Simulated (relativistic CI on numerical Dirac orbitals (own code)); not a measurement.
**Electric-dipole transitions in Rf34+**

Calculated at this level of theory: Dirac-Coulomb-Breit CI, orbitals from a KLI potential per configuration, model QED (radiative potential, 1s self-energy scaled to tabulated hydrogen-like ionisation energies), unscaled Slater integrals (own radial code, finite nucleus).

CI space (outside the closed core [Kr] 4d10 4f14): 5s²5p⁶5d², 5s²5p⁶5d5f, 5s²5p⁵5d³, 5s²5p⁶5d5g, 5s²5p⁶5d6s, 5s²5p⁵5d²5f, 5s5p⁶5d³, 5s²5p⁶5f6s, 5s²5p⁶5d6p, 5s²5p⁵5d²5g, 5s5p⁶5d²5f, 5s²5p⁶5f², 5s²5p⁵5f³, 5s²5p⁶6s², 5s²5p⁵5f6s². Double excitations out of closed p, d and f shells are left out; levels of such configurations are missing from the list, as are those of other unlisted configurations, and high levels can miss mixing partners. These lack a partner that the ground configuration has and come out too high: 5s²5p⁵5d²5g, 5s5p⁶5d²5f.

| λ vac (nm) | Lower | Upper | A (s⁻¹) | log gf | S velocity/length |
| --- | --- | --- | --- | --- | --- |
| 3.9515 | 5s²5p⁶5d² ³F2 [1] | 5s²5p⁵5d³ ³D°1 [109] | 6.10e+12 | 0.63 | 0.86 |
| 3.9589 | 5s²5p⁶5d² ³F3 [3] | 5s²5p⁵5d³ ¹G°4 [125] | 1.64e+12 | 0.54 | 0.83 |
| 3.9917 | 5s²5p⁶5d² ³P2 [4] | 5s²5p⁵5d³ ³S°1 [128] | 5.32e+12 | 0.58 | 0.83 |
| 3.9938 | 5s²5p⁶5d² ³P2 [4] | 5s²5p⁵5d³ ¹F°3 [126] | 1.45e+12 | 0.39 | 0.77 |
| 4.0044 | 5s²5p⁶5d² ³F3 [3] | 5s²5p⁵5d³ ³D°3 [121] | 2.22e+12 | 0.57 | 0.86 |
| 4.0089 | 5s²5p⁶5d² ¹G4 [6] | 5s²5p⁵5d³ ¹F°3 [126] | 4.30e+12 | 0.86 | 0.90 |
| 4.0110 | 5s²5p⁶5d² ¹G4 [6] | 5s²5p⁵5d³ ¹G°4 [125] | 5.95e+12 | 1.11 | 0.81 |
| 4.0180 | 5s²5p⁶5d² ³P1 [5] | 5s²5p⁵5d³ ³D°2 [124] | 3.80e+12 | 0.66 | 0.82 |
| 4.0311 | 5s²5p⁶5d² ¹D2 [8] | 5s²5p⁵5d³ ³D°3 [190] | 3.78e+12 | 0.81 | 0.84 |
| 4.0329 | 5s²5p⁶5d² ¹D2 [8] | 5s²5p⁵5d³ ³P°2 [189] | 4.64e+12 | 0.75 | 0.87 |
| 4.0334 | 5s²5p⁶5d² ³F3 [3] | 5s²5p⁵5d³ ³D°2 [118] | 4.14e+12 | 0.70 | 0.89 |
| 4.0392 | 5s²5p⁶5d² ³F4 [7] | 5s²5p⁵5d³ ³G°5 [177] | 5.13e+12 | 1.14 | 0.82 |
| 4.0402 | 5s²5p⁶5d² ³F4 [7] | 5s²5p⁵5d³ ³D°3 [176] | 3.65e+12 | 0.80 | 0.88 |
| 4.0423 | 5s²5p⁶5d² ³P2 [4] | 5s²5p⁵5d³ ³D°3 [121] | 1.88e+12 | 0.51 | 0.85 |
| 4.0522 | 5s²5p⁶5d² ³F4 [7] | 5s²5p⁵5d³ ³F°4 [174] | 4.96e+12 | 1.04 | 0.82 |
| 4.0606 | 5s²5p⁶5d² ¹D2 [8] | 5s²5p⁵5d³ ³D°1 [182] | 5.01e+12 | 0.57 | 0.83 |
| 4.1176 | 5s²5p⁶5d² ³F2 [1] | 5s²5p⁵5d³ ³F°2 [108] | 5.17e+12 | 0.82 | 0.85 |
| 4.1862 | 5s²5p⁶5d² ³F3 [3] | 5s²5p⁵5d³ ³H°4 [114] | 1.33e+12 | 0.50 | 0.82 |
| 4.2334 | 5s²5p⁶5d² ¹G4 [6] | 5s²5p⁵5d³ ³I°5 [115] | 1.59e+12 | 0.67 | 0.82 |
| 5.5784 | 5s²5p⁶5d² ³F2 [1] | 5s²5p⁶5d5f ³G°3 [80] | 2.95e+12 | 0.98 | 0.88 |
| 5.6606 | 5s²5p⁶5d² ³F2 [1] | 5s²5p⁵5d³ ³F°3 [78] | 1.23e+12 | 0.62 | 0.83 |
| 5.6990 | 5s²5p⁶5d² ³F3 [3] | 5s²5p⁶5d5f ³D°3 [93] | 7.51e+11 | 0.41 | 0.84 |
| 5.7397 | 5s²5p⁶5d² ³P0 [2] | 5s²5p⁶5d5f ³D°1 [81] | 2.40e+12 | 0.55 | 0.90 |
| 5.7464 | 5s²5p⁶5d² ³F3 [3] | 5s²5p⁶5d5f ³G°4 [91] | 2.27e+12 | 1.01 | 0.88 |
| 5.7761 | 5s²5p⁶5d² ³P2 [4] | 5s²5p⁶5d5f ³D°3 [93] | 8.89e+11 | 0.49 | 0.92 |
| 5.7898 | 5s²5p⁶5d² ¹G4 [6] | 5s²5p⁶5d5f ³G°5 [94] | 2.70e+12 | 1.17 | 0.90 |
| 5.7948 | 5s²5p⁶5d² ³P2 [4] | 5s²5p⁶5d5f ³D°2 [92] | 1.74e+12 | 0.64 | 0.87 |
| 5.8241 | 5s²5p⁵5d³ ³F°3 [13] | 5s²5p⁵5d²5f ³G4 [172] | 2.42e+12 | 1.04 | 0.91 |
| 5.8441 | 5s²5p⁵5d³ ³D°2 [10] | 5s²5p⁵5d²5f ³F3 [161] | 1.53e+12 | 0.74 | 0.92 |
| 5.8570 | 5s²5p⁶5d² ¹G4 [6] | 5s²5p⁶5d5f ³G°4 [91] | 9.22e+11 | 0.63 | 0.80 |
| 5.8720 | 5s²5p⁶5d² ³P2 [4] | 5s²5p⁵5d³ ³D°3 [89] | 9.05e+11 | 0.52 | 0.81 |
| 5.9787 | 5s²5p⁶5d² ³F2 [1] | 5s²5p⁶5d5f ³F°2 [65] | 1.24e+12 | 0.52 | 0.89 |
| 6.2562 | 5s²5p⁶5d² ³F4 [7] | 5s²5p⁶5d5f ¹H°5 [100] | 1.77e+12 | 1.06 | 0.95 |
| 6.3364 | 5s²5p⁶5d² ¹D2 [8] | 5s²5p⁶5d5f ¹F°3 [99] | 2.00e+12 | 0.93 | 0.88 |
| 6.3849 | 5s²5p⁶5d² ¹D2 [8] | 5s²5p⁶5d5f ³P°2 [98] | 1.64e+12 | 0.70 | 0.90 |
| 6.3895 | 5s²5p⁶5d² ¹S0 [9] | 5s²5p⁶5d5f ¹P°1 [103] | 1.89e+12 | 0.54 | 0.85 |
| 6.4121 | 5s²5p⁶5d² ³F4 [7] | 5s²5p⁶5d5f ³F°4 [96] | 1.91e+12 | 1.03 | 0.82 |
| 6.4521 | 5s²5p⁶5d² ³F3 [3] | 5s²5p⁶5d5f ¹G°4 [74] | 5.69e+11 | 0.50 | 0.93 |
| 6.5046 | 5s²5p⁶5d² ³F4 [7] | 5s²5p⁶5d5f ³D°3 [93] | 7.39e+11 | 0.52 | 0.88 |
| 6.5844 | 5s²5p⁶5d² ³F3 [3] | 5s²5p⁵5d³ ³D°2 [69] | 8.39e+11 | 0.44 | 0.81 |
| 6.5919 | 5s²5p⁶5d² ¹G4 [6] | 5s²5p⁶5d5f ¹G°4 [74] | 8.90e+11 | 0.72 | 0.78 |
| 6.6265 | 5s²5p⁶5d² ³F4 [7] | 5s²5p⁵5d³ ³D°3 [89] | 9.07e+11 | 0.62 | 0.84 |
| 6.6464 | 5s²5p⁶5d² ¹G4 [6] | 5s²5p⁵5d³ ³D°3 [73] | 8.83e+11 | 0.61 | 0.87 |
| 6.8798 | 5s²5p⁶5d² ³F2 [1] | 5s²5p⁵5d³ ³F°2 [33] | 6.13e+11 | 0.34 | 0.66 |
| 7.0338 | 5s²5p⁶5d² ³F2 [1] | 5s²5p⁵5d³ ³G°3 [31] | 3.36e+11 | 0.24 | 0.49 |

Terms are leading LS components. Brackets give the number of a level in order of energy, since labels repeat. The list gives strong lines, with weight on those to low levels, among the lowest 200 of 1637 levels, so that lines to higher ones, which can be the strongest, are missing. Levels whose partners in the same complex of configurations lie outside the list can be far off, and so can their lines. Rates are taken at the computed energies, electric ones in the length gauge. A velocity-to-length ratio far from 1 marks an uncertain rate.

At this charge energies of transitions that change n are usually good to better than 1 %, and those within a shell (Δn = 0) to a few per cent. Terms inside the open d or f shell come out 10 to 20 % too wide with unscaled integrals.

Question: From the table, what is the radiative lifetime of 5s²5p⁶5d5f ³D°3?

Answer: The listed rates from this level add up to about 2.38e+12 s⁻¹, 98 % of its decay; with all channels τ = 4.10e-13 s.

LS names give the leading component of a level, which can be under half, so a name can repeat, a term be missing and a line seem to break the LS rules.

The run behind this took 1.7 s of wall time on one thread of Arm Neoverse V2. The host was shared with other jobs, which can slow a run.
